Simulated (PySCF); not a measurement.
Heteronuclear NMR

Numbering as in the mapped SMILES `[CH3:1][CH:2]([CH3:3])[n:4]1[n:5][c:6]([F:7])[cH:8][c:9]1[SiH3:10]`. Each H is labelled by its parent atom.

PySCF 2.14.0 with density-fitted response routines calculation with structure optimised with GFN2-xTB and GIAO PBE0/pcSseg-1 shieldings; in vacuum, one conformer, fast rotation and ring inversion assumed for equivalent nuclei, relativity neglected.

**Question.** Predict the 19F NMR data.

**Answer.** 
| atoms | environment | σ (ppm) | δ (ppm) |
| --- | --- | --- | --- |
| F7 | aryl fluorine | 311.4 | -135.0 |

Shieldings were converted by a linear fit to measured shifts: 19F: δ = 146.13 − 0.903σ +14.6 on sp3 carbon (rms 6.0 ppm, 223 shifts, 7.0 ppm with the 5 outliers that the fit left out vs CFCl3, solution or neat liquid). Occasional misses reach two or three times the rms, and more in compound classes unlike the fitted ones.

On a 600 MHz spectrometer 19F resonates near 564.6 MHz, so 1 ppm is 564.6 Hz.

**Question.** Where does 29Si resonate?

**Answer.** 
```csv
atoms,environment,σ (ppm),δ (ppm)
Si10,"silicon bonded to C, 3 H",439.0,-80.9
```

Shieldings were converted by a linear fit to measured shifts: 29Si (scatter 8.9 ppm rms, 25.8 ppm with the 6 outliers that the fit left out vs TMS, solution or neat liquid). Occasional misses reach two or three times the rms, and more in compound classes unlike the fitted ones.

On a 500 MHz spectrometer 29Si resonates near 99.3 MHz, so 1 ppm is 99.3 Hz.

**Question.** Where does 15N resonate?

**Answer.** 
```json
{"atoms": "N5", "environment": "pyridine-type nitrogen of an azole", "σ (ppm)": "-49.5", "δ (ppm)": "-102.5"}
{"atoms": "N4", "environment": "pyrrole-type ring nitrogen", "σ (ppm)": "28.9", "δ (ppm)": "-174.7"}
```

Shieldings were converted by a linear fit to measured shifts: 15N: δ = -148.07 − 0.921σ (rms 6.3 ppm, 71 shifts vs CH3NO2, solution or neat liquid). Occasional misses reach two or three times the rms, and more in compound classes unlike the fitted ones.

On a 500 MHz spectrometer 15N resonates near 50.7 MHz, so 1 ppm is 50.7 Hz.

The PBE0/pcSseg-1 NMR shielding run behind this (21 atoms in its input) took 55 s on one thread of Arm Neoverse V1, with a peak memory of 1.1 GiB. The host was shared with other jobs.
